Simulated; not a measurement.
Total energies of Cu(NH3)2(NCS)2 (C₂H₆CuN₄S₂) from the program at PBE0-D4/def2-TZVP, gas phase (1 Eh = 27.2114 eV = 2625.5 kJ/mol). The reference geometry is relaxed at r2SCAN-D4/def2-SVP.

Cartesian coordinates in Å:
```
Cu 0.141 -0.125 -0.076
N 2.240 -0.115 0.143
H 2.793 0.418 -0.533
H 2.713 -1.012 0.270
H 2.293 0.378 1.039
N -0.052 -1.821 -1.320
H -0.953 -1.589 -1.747
H -0.148 -2.739 -0.880
H 0.619 -1.925 -2.083
N -1.346 0.694 -0.976
C -2.212 1.477 -0.693
S -3.377 2.522 -0.364
N -0.040 0.528 1.722
C -0.824 1.208 2.326
S -1.845 2.102 3.173
```

| state | geometry | energy (Eh) |
| --- | --- | --- |
| charge 0 doublet | reference | -2735.09504 |
| charge 1 triplet | reference | -2734.81565 |
| charge -1 singlet | reference | -2735.16514 |
| free Cu atom (doublet) | – | -1640.24417 |
| free N atom (quartet) | – | -54.54382 |
| free H atom (doublet) | – | -0.50104 |
| free C atom (triplet) | – | -37.80537 |
| free S atom (triplet) | – | -397.97371 |

(1) Work out the vertical ionisation energy to the triplet.

(2) Work out the vertical electron affinity, to the singlet.

(3) Give the fundamental gap IE − EA, the Mulliken electronegativity (IE + EA)/2 and the hardness (IE − EA)/2.

(4) What is the binding energy per atom against free atoms?

(1) E(charge 1 triplet) − E(charge 0 doublet) = -2734.81565 − (-2735.09504) = 0.27939 Eh = 7.60 eV. For comparison, −ε of the highest occupied level of the spin that leaves is 5.97 eV at this level, 1.63 eV less.

(2) E(charge 0 doublet) − E(charge -1 singlet) = -2735.09504 − (-2735.16514) = 0.07010 Eh = 1.91 eV. The basis lacks diffuse functions, which makes affinities too small.

(3) From the values in Eh: IE − EA = 0.27939 − 0.07010 = 0.20929 Eh = 5.70 eV; (IE + EA)/2 = 4.76 eV; (IE − EA)/2 = 2.85 eV.

(4) Atoms: 1 × (-1640.24417) + 4 × (-54.54382) + 6 × (-0.50104) + 2 × (-37.80537) + 2 × (-397.97371) = -2732.98385 Eh. Binding: -2732.98385 − (-2735.09504) = 2.11119 Eh = 57.45 eV, or 3.83 eV for each of 15 atoms (no zero-point energy, no counterpoise term).

Timing: 3 timed runs behind this (PBE0-D4/def2-TZVP single point; inputs of 15 atoms) took 13 s to 3 min of wall time each, on 4 threads of Arm Neoverse V2. Launch command: `dft run in.yaml --threads 4 --pin off --events-out ev --progress --plain --max-ram 6963MiB`. The hosts were shared, and the program was a development build.
